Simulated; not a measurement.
Results of a calculation; reference values are marked as such.
All-electron atom: Rf I in [Rn] 5f14 6d2 7s2.

Level of theory: scalar-relativistic Kohn-Sham, Slater X-alpha with alpha = 1.025, spin-polarised, spherical densities, point nucleus; open shells are filled with parallel spins first (spin-orbit coupling, left out, can overturn this in heavy ions) (a radial shooting solver on a logarithmic mesh with Libxc functionals).

Energy parts (eV):
part                   energy
total             -1055872.85
kinetic            1331981.54
electron-nucleus  -2750615.10
Hartree             386549.27
exchange            -23788.56

Orbitals (lengths in bohr, moments of r in powers of bohr; <r^-3> diverges for s and p1/2; r(90%) holds 90 % of the orbital's charge):
orbital,occ.,eigenvalue (eV),<r^2>,<r^-3>,r(90%),<r^4>
1s up,1,-158913.2,0.0001792,-,0.0210,9.677e-08
1s down,1,-158913.2,0.0001792,-,0.0210,9.677e-08
2s up,1,-31337.69,0.002630,-,0.0737,0.00001234
2s down,1,-31337.64,0.002630,-,0.0737,0.00001234
2p up,3,-24620.41,0.002561,82570,0.0749,0.00001321
2p down,3,-24620.37,0.002561,82570,0.0749,0.00001321
3s up,1,-8243.693,0.01693,-,0.179,0.0004341
3s down,1,-8243.692,0.01693,-,0.179,0.0004341
3p up,3,-6428.595,0.01933,21120,0.193,0.0005846
3p down,3,-6428.596,0.01933,21120,0.193,0.0005846
3d up,5,-5171.555,0.01629,2056,0.183,0.0004601
3d down,5,-5171.539,0.01629,2056,0.183,0.0004601
4s up,1,-2262.065,0.07600,-,0.371,0.008225
4s down,1,-2262.040,0.07600,-,0.371,0.008225
4p up,3,-1671.560,0.09264,5955,0.412,0.01241
4p down,3,-1671.535,0.09264,5955,0.412,0.01241
4d up,5,-1190.644,0.09959,541.4,0.434,0.01504
4d down,5,-1190.614,0.09959,541.4,0.434,0.01504
4f up,7,-717.3594,0.09190,126.8,0.430,0.01439
4f down,7,-717.3374,0.09190,126.8,0.430,0.01439
5s up,1,-541.9281,0.3024,-,0.732,0.1272
5s down,1,-541.8884,0.3024,-,0.732,0.1272
5p up,3,-349.5677,0.3964,1601,0.843,0.2225
5p down,3,-349.5403,0.3964,1600,0.843,0.2224
5d up,5,-180.4128,0.5238,124.2,0.983,0.4087
5d down,5,-180.3696,0.5232,124.3,0.983,0.4073
5f up,7,-25.1105,0.9851,17.57,1.42,1.891
5f down,7,-24.7802,0.9630,17.78,1.40,1.772
6s up,1,-84.0428,1.408,-,1.59,2.840
6s down,1,-83.3824,1.392,-,1.58,2.769
6p up,3,-38.3924,2.304,253.7,2.07,8.006
6p down,3,-37.0024,2.252,262.1,2.04,7.633
6d up,2,-5.0156,6.890,7.686,3.77,89.40
6d down,0,-2.8799,7.882,7.529,4.11,133.7
7s up,1,-8.0902,10.18,-,4.37,157.6
7s down,1,-6.0578,11.46,-,4.69,209.1

The highest occupied level is 6d up at -5.016 eV. Summed over all electrons, <r^2> = 77.06 bohr^2, which gives a Langevin (diamagnetic) susceptibility term of -61 x 10^-6 cm^3/mol. The density falls to 0.001 e/bohr^3 at r = 4.70 bohr. Spin moment in Bohr magnetons: 2.

Timing: the run behind this needed 0.43 s on one thread (processor not recorded).
